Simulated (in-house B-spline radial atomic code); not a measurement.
Successive ionisation energies of fermium; each step leads to the configuration of the next row (after the last: [Kr] 4d10 4f10). Dirac energy differences include first-order Breit, QED and recoil terms. NIST's values go from ground level to ground level; the uncertainty of those that are theory runs from under 0.1 % in few-electron ions to several per cent in heavy many-electron ones. Computed with a B-spline radial code for spherical atoms: Dirac-Hartree-Fock, average of the configuration, finite nuclei.

```json
{"ion": "Fm27+", "configuration": "[Xe] 4f14 5d5", "ionisation energy (eV)": "790.7", "tabulated value (eV)": "782", "computed minus tabulated (eV)": "8.7", "highest orbital": "5d5/2", "largest mean radius (bohr)": "0.66437"}
{"ion": "Fm28+", "configuration": "[Xe] 4f14 5d4", "ionisation energy (eV)": "?", "tabulated value (eV)": "?", "computed minus tabulated (eV)": "?", "highest orbital": "?", "largest mean radius (bohr)": "?"}
{"ion": "Fm29+", "configuration": "[Xe] 4f14 5d3", "ionisation energy (eV)": "860.5", "tabulated value (eV)": "871", "computed minus tabulated (eV)": "-10.5", "highest orbital": "5d5/2", "largest mean radius (bohr)": "0.65403"}
{"ion": "Fm30+", "configuration": "[Xe] 4f14 5d2", "ionisation energy (eV)": "896.0", "tabulated value (eV)": "909", "computed minus tabulated (eV)": "-13.0", "highest orbital": "5d5/2", "largest mean radius (bohr)": "0.64902"}
{"ion": "Fm31+", "configuration": "[Xe] 4f14 5d1", "ionisation energy (eV)": "931.8", "tabulated value (eV)": "944", "computed minus tabulated (eV)": "-12.2", "highest orbital": "5d5/2", "largest mean radius (bohr)": "0.64412"}
{"ion": "Fm32+", "configuration": "[Xe] 4f14", "ionisation energy (eV)": "1148.1", "tabulated value (eV)": "1110", "computed minus tabulated (eV)": "38.1", "highest orbital": "5p3/2", "largest mean radius (bohr)": "0.60276"}
{"ion": "Fm33+", "configuration": "[Kr] 4d10 4f14 5s2 5p5", "ionisation energy (eV)": "1187.0", "tabulated value (eV)": "1150", "computed minus tabulated (eV)": "37.0", "highest orbital": "5p3/2", "largest mean radius (bohr)": "0.59874"}
{"ion": "Fm34+", "configuration": "[Kr] 4d10 4f14 5s2 5p4", "ionisation energy (eV)": "1226.1", "tabulated value (eV)": "1190", "computed minus tabulated (eV)": "36.1", "highest orbital": "5p3/2", "largest mean radius (bohr)": "0.5952"}
{"ion": "Fm35+", "configuration": "[Kr] 4d10 4f14 5s2 5p3", "ionisation energy (eV)": "?", "tabulated value (eV)": "?", "computed minus tabulated (eV)": "?", "highest orbital": "?", "largest mean radius (bohr)": "?"}
{"ion": "Fm36+", "configuration": "[Kr] 4d10 4f14 5s2 5p2", "ionisation energy (eV)": "1305.4", "tabulated value (eV)": "1370", "computed minus tabulated (eV)": "-64.6", "highest orbital": "5p3/2", "largest mean radius (bohr)": "0.58832"}
{"ion": "Fm37+", "configuration": "[Kr] 4d10 4f14 5s2 5p1", "ionisation energy (eV)": "1345.5", "tabulated value (eV)": "1420", "computed minus tabulated (eV)": "-74.5", "highest orbital": "5p3/2", "largest mean radius (bohr)": "0.58496"}
{"ion": "Fm38+", "configuration": "[Kr] 4d10 4f14 5s2", "ionisation energy (eV)": "1549.8", "tabulated value (eV)": "1550", "computed minus tabulated (eV)": "-0.2", "highest orbital": "5s1/2", "largest mean radius (bohr)": "0.52297"}
{"ion": "Fm39+", "configuration": "[Kr] 4d10 4f14 5s1", "ionisation energy (eV)": "1595.5", "tabulated value (eV)": "1600", "computed minus tabulated (eV)": "-4.5", "highest orbital": "5s1/2", "largest mean radius (bohr)": "0.52014"}
{"ion": "Fm40+", "configuration": "[Kr] 4d10 4f14", "ionisation energy (eV)": "1917.1", "tabulated value (eV)": "1770", "computed minus tabulated (eV)": "147.1", "highest orbital": "4f7/2", "largest mean radius (bohr)": "0.30966"}
{"ion": "Fm41+", "configuration": "[Kr] 4d10 4f13", "ionisation energy (eV)": "?", "tabulated value (eV)": "?", "computed minus tabulated (eV)": "?", "highest orbital": "?", "largest mean radius (bohr)": "?"}
{"ion": "Fm42+", "configuration": "[Kr] 4d10 4f12", "ionisation energy (eV)": "2068.3", "tabulated value (eV)": "1940", "computed minus tabulated (eV)": "128.3", "highest orbital": "4f7/2", "largest mean radius (bohr)": "0.30607"}
{"ion": "Fm43+", "configuration": "[Kr] 4d10 4f11", "ionisation energy (eV)": "2145.5", "tabulated value (eV)": "2030", "computed minus tabulated (eV)": "115.5", "highest orbital": "4f7/2", "largest mean radius (bohr)": "0.30429"}
```

(1) Fill in the row of Fm28+.

(2) Fill in the row of Fm35+.

(3) Fill in the row of Fm41+.

Where a p, d or f electron is removed, the computed value is a mean over both j, so it misses the tabulated one by a part of the spin-orbit splitting; averaging over terms and missing correlation add to the gap, relatively most at low charge.

Results:

(1) ionisation energy (eV): 825.4; tabulated value (eV): 837; computed minus tabulated (eV): -11.6; highest orbital: 5d5/2; largest mean radius (bohr): 0.65914.

(2) ionisation energy (eV): 1265.6; tabulated value (eV): 1230; computed minus tabulated (eV): 35.6; highest orbital: 5p3/2; largest mean radius (bohr): 0.59173.

(3) ionisation energy (eV): 1992.2; tabulated value (eV): 1850; computed minus tabulated (eV): 142.2; highest orbital: 4f7/2; largest mean radius (bohr): 0.30786.

Cost: 18 timed runs behind this needed 0.77 to 1.8 s of wall time each (median 1.1 s), on one thread (processor not recorded).
